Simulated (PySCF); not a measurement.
Match each property card to its molecule.

Structures:
1. `NB(N)[AsH2]`
2. `O=C[O-]`
3. `C=[CH][Sn]([F])([F])[F]`
4. `NB(N)NC=O`
5. `[SiH]1(N(C)C)CC1`
6. `C1[SiH2]CC(F)=C1`

Card P (geometry PBE0-D3(BJ)/def2-SVP):
* Rotational constants A, B, C: 2.806, 1.633, 1.591 GHz
* Static isotropic polarisability (B3LYP/def2-SVPD): 59.6 au
* Isotropic shieldings of nuclei other than C and H, by class (GIAO B3LYP/pcSseg-1 (def2-TZVP on Sn)): 326 (3 F) ppm
* Lowest singlet excitation (TDDFT B3LYP/def2-SVPD): 5.70 eV (218 nm, f = 0.005)
* 13C chemical shifts (computed TMS as zero) by class (GIAO B3LYP/pcSseg-1 (def2-TZVP on Sn)): 154.0 (1 C), 135.8 (1 C) ppm
* Lowest triplet excitation (Tamm–Dancoff) (TDA B3LYP/def2-SVPD): 4.33 eV

Card Q (geometry PBE0-D3(BJ)/def2-SVP):
* Rotational constants A, B, C: 8.400, 2.574, 2.008 GHz
* Dipole moment (PBE0-D3(BJ)/def2-SVP): 2.94 D

Card R (geometry PBE0-D3(BJ)/def2-SVP):
- Rotational constants A, B, C: 109.253, 12.331, 11.081 GHz
- 13C chemical shifts (computed TMS as zero) by class (GIAO B97-2/pcSseg-2): 165.0 (1 C) ppm
- Point group: C2v
- Core binding energies (ΔSCF SCAN, pcX-2 on the ionised atom, pcseg-1 elsewhere, spin-free X2C): C1s 287.6, O1s 530.6 (×2) eV
- Isotropic shieldings of nuclei other than C and H, by class (GIAO B97-2/pcSseg-2): -21 (2 O) ppm
- HOMO energy (B97-2/pcSseg-2): -0.72 eV

Card S (geometry PBE0-D3(BJ)/def2-SVP):
* Rotational constants A, B, C: 5.155, 1.910, 1.632 GHz
* Static isotropic polarisability (B3LYP/def2-SVPD): 85.7 au
* Dipole moment (B3LYP/def2-SVPD): 0.96 D
* 13C chemical shifts (computed TMS as zero) by class (GIAO PBE/pcSseg-1): 43.8 (2 C), 0.3 (2 C) ppm
* Point group: Cs

Card T (geometry PBE0-D3(BJ)/def2-SVP):
- Rotational constants A, B, C: 5.542, 2.253, 1.666 GHz
- Static isotropic polarisability (CAM-B3LYP/def2-SVPD): 71.2 au
- Strongest line among the 6 lowest singlet transitions (TDDFT CAM-B3LYP/def2-SVPD): S3 at 6.98 eV (178 nm, f = 0.194)
- HOMO energy (CAM-B3LYP/def2-SVPD): -8.34 eV
- Lowest singlet excitation (TDDFT CAM-B3LYP/def2-SVPD): 6.47 eV (192 nm, f = 0.003)
- Dipole moment (CAM-B3LYP/def2-SVPD): 1.47 D
- Point group: Cs

Card U (geometry PBE0-D3(BJ)/def2-SVP):
* Rotational constants A, B, C: 7.467, 2.520, 1.884 GHz
* Static isotropic polarisability (B3LYP/def2-SVPD): 56.4 au
* HOMO energy (B3LYP/def2-SVPD): -6.86 eV
* Dipole moment (B3LYP/def2-SVPD): 3.91 D
* 13C chemical shifts (computed TMS as zero) by class (GIAO PBE0/pcSseg-1): 166.1 (1 C) ppm

Each SMILES stands for a single optimised conformer of the isolated species (atoms past krypton carry core potentials, spin–orbit coupling is left out). Electronic properties by PySCF. NMR classes are plain means over equivalent atoms (diastereotopic ones count apart unless rotation or inversion swaps them), as if these changed places fast.

Which card belongs to which structure?

P = 3, Q = 1, R = 2, S = 5, T = 6, U = 4. What ties each card to its structure:
- 1 (card Q), AsBH6N2, monoisotopic mass 120.0 u, 4 heavy atoms: an asymmetric top with C = 2.008 GHz; dipole 2.94 D.
- 2 (card R), [CHO2]-, monoisotopic mass 45.0 u, 3 heavy atoms: 1 C in 1 class; core lines of C and O; point group C2v; a HOMO at -0.72 eV for the only species of charge -1; an asymmetric top with C = 11.081 GHz, the highest such constant on the cards.
- 3 (card P), C2H3F3Sn, monoisotopic mass 203.9 u, 6 heavy atoms: 2 C in 2 classes; the least shielded carbon (154.0 ppm) is a carbon bonded to C and 2 H; an asymmetric top with C = 1.591 GHz, the lowest such constant on the cards; polarisability 59.6 au for 92 electrons. NMR values of atoms bound to Sn lack the spin–orbit term that these neighbours bring.
- 4 (card U), CH6BN3O, monoisotopic mass 87.1 u, 6 heavy atoms: 1 C in 1 class; an asymmetric top with C = 1.884 GHz; polarisability 56.4 au for 46 electrons; dipole 3.91 D.
- 5 (card S), C4H11NSi, monoisotopic mass 101.1 u, 6 heavy atoms: 4 C in 2 classes; the least shielded carbon (43.8 ppm) is an N-methyl carbon; an asymmetric top with C = 1.632 GHz; polarisability 85.7 au for 56 electrons; dipole 0.96 D.
- 6 (card T), C4H7FSi, monoisotopic mass 102.0 u, 6 heavy atoms: an asymmetric top with C = 1.666 GHz; polarisability 71.2 au for 54 electrons; dipole 1.47 D.

Run times: 15 timed runs behind this (inputs of 4 to 17 atoms) took 2.5 s to 4.8 min of wall time each (median 35 s), on one thread of Arm Neoverse N1 or Arm Neoverse V1 (where recorded). Among them: B97-2/pcSseg-2 NMR shielding (4 atoms), 2.6 s; PBE0/pcSseg-1 NMR shielding (12 atoms), 16 s; B3LYP/pcSseg-1 Sn:def2-TZVP NMR shielding (9 atoms), 16 s; PBE0-D3(BJ)/def2-SVP geometry optimisation (6 runs, 4 to 17 atoms), 3.8 s to 2.3 min each; PBE/pcSseg-1 NMR shielding (17 atoms), 46 s; TDDFT B3LYP/def2-SVPD (3 runs, 9 to 17 atoms), 90 s to 4.8 min each. The times give a sense of scale, and aren't a controlled comparison. Some hosts were shared with other jobs, which can slow a run.
